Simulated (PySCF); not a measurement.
C3H4O3, SMILES O1COC1C=O. Heavy atoms are numbered as in [O:1]=[CH:2][CH:3]1[O:4][CH2:5][O:6]1. Hydrogens are named by the atom that carries them.

The structure is a stationary point at r2SCAN-D4/def2-SVP. Other conformers were not sampled.

Method: PBE/def2-TZVP run with PySCF.

Atomic charges (e), one atom of each kind:

| atom | IAO | Mulliken |
|---|---|---|
| O1 | [?] | -0.19 |
| C2 (CH) | [?] | 0.01 |
| C3 (CH) | 0.24 | 0.30 |
| O4 | -0.40 | -0.29 |
| C5 (CH2) | [?] | 0.11 |
| H on C2 | 0.10 | 0.07 |
| H on C3 | [?] | 0.09 |
| H on C5 | 0.14 | 0.10 |

Problem. Fill in the missing entries. (Estimate from the structure and the level; the computed values follow.)

Solution. 
- O1, IAO: -0.34
- C2 (CH), IAO: 0.23
- C5 (CH2), IAO: 0.15
- H on C3, IAO: 0.15

Problem. Give the Mayer and Wiberg (Löwdin basis) orders of the bonds. (Estimate from the structure and the level; the computed values follow.)

Solution. 
| bond | Mayer | Wiberg |
|---|---|---|
| O1–C2 | 2.19 | 2.81 |
| C2–C3 | 0.89 | 1.18 |
| C3–O4 | 0.97 | 1.43 |
| O4–C5 | 1.03 | 1.45 |
| C3–O6 | 0.97 | 1.43 |
| C5–O6 | 1.03 | 1.45 |
